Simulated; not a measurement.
Rn37+, configuration [Kr] 4d10 4f3. All-electron calculation, Dirac Kohn-Sham, LB94 model potential, spin-unpolarised, spherical densities, finite nucleus; open shells fill j = l - 1/2 first; Fermi nuclear charge, rms radius 5.6915 fm. Program: a radial shooting solver on a logarithmic mesh with Libxc functionals.

Unscreened Slater integrals over Kohn-Sham orbitals (eV). Large and small components are both included. Empty in this configuration: 4f7/2.

| integral | value |
|---|---|
| F0(4f5/2,4f5/2) | 72.808 |
| F2(4f5/2,4f5/2) | 38.623 |
| F4(4f5/2,4f5/2) | 25.219 |
| F0(4f5/2,4d5/2) | 69.011 |
| F2(4f5/2,4d5/2) | 34.204 |
| F4(4f5/2,4d5/2) | 22.141 |
| G1(4f5/2,4d5/2) | 34.882 |
| G3(4f5/2,4d5/2) | 24.010 |
| G5(4f5/2,4d5/2) | 17.621 |
| F0(4f5/2,4d3/2) | 69.886 |
| F2(4f5/2,4d3/2) | 34.807 |
| G1(4f5/2,4d3/2) | 36.385 |
| G3(4f5/2,4d3/2) | 24.879 |
| F0(4f5/2,4p3/2) | 68.843 |
| F2(4f5/2,4p3/2) | 34.425 |
| G2(4f5/2,4p3/2) | 26.864 |
| G4(4f5/2,4p3/2) | 19.744 |
| F0(4f5/2,4f7/2) | 72.428 |
| F2(4f5/2,4f7/2) | 38.476 |
| F4(4f5/2,4f7/2) | 25.136 |
| G2(4f5/2,4f7/2) | 38.129 |
| G4(4f5/2,4f7/2) | 24.919 |
| G6(4f5/2,4f7/2) | 18.243 |
| F0(4d5/2,4d5/2) | 66.890 |
| F2(4d5/2,4d5/2) | 34.093 |
| F4(4d5/2,4d5/2) | 23.155 |
| F0(4d5/2,4d3/2) | 67.643 |
| F2(4d5/2,4d3/2) | 34.384 |
| G2(4d5/2,4d3/2) | 34.160 |
| G4(4d5/2,4d3/2) | 23.206 |
| F0(4d5/2,4p3/2) | 66.699 |
| F2(4d5/2,4p3/2) | 34.170 |
| G1(4d5/2,4p3/2) | 42.354 |
| G3(4d5/2,4p3/2) | 27.124 |
| F0(4d5/2,4f7/2) | 68.698 |
| F2(4d5/2,4f7/2) | 34.214 |
| F4(4d5/2,4f7/2) | 22.200 |
| G1(4d5/2,4f7/2) | 35.217 |
| G3(4d5/2,4f7/2) | 24.231 |
| G5(4d5/2,4f7/2) | 17.781 |
| F0(4d3/2,4d3/2) | 68.435 |
| F2(4d3/2,4d3/2) | 34.740 |
| F0(4d3/2,4p3/2) | 67.432 |
| F2(4d3/2,4p3/2) | 34.401 |
| G1(4d3/2,4p3/2) | 42.086 |
| G3(4d3/2,4p3/2) | 27.037 |
| F0(4d3/2,4f7/2) | 69.559 |
| F2(4d3/2,4f7/2) | 34.800 |
| G3(4d3/2,4f7/2) | 24.858 |
| G5(4d3/2,4f7/2) | 18.189 |
| F0(4p3/2,4p3/2) | 66.689 |
| F2(4p3/2,4p3/2) | 34.726 |
| F0(4p3/2,4f7/2) | 68.539 |
| F2(4p3/2,4f7/2) | 34.447 |
| G2(4p3/2,4f7/2) | 27.104 |
| G4(4p3/2,4f7/2) | 19.906 |
| F0(4f7/2,4f7/2) | 72.057 |
| F2(4f7/2,4f7/2) | 38.339 |
| F4(4f7/2,4f7/2) | 25.060 |
| F6(4f7/2,4f7/2) | 18.349 |

The run behind this took 0.15 s on one thread (processor not recorded).
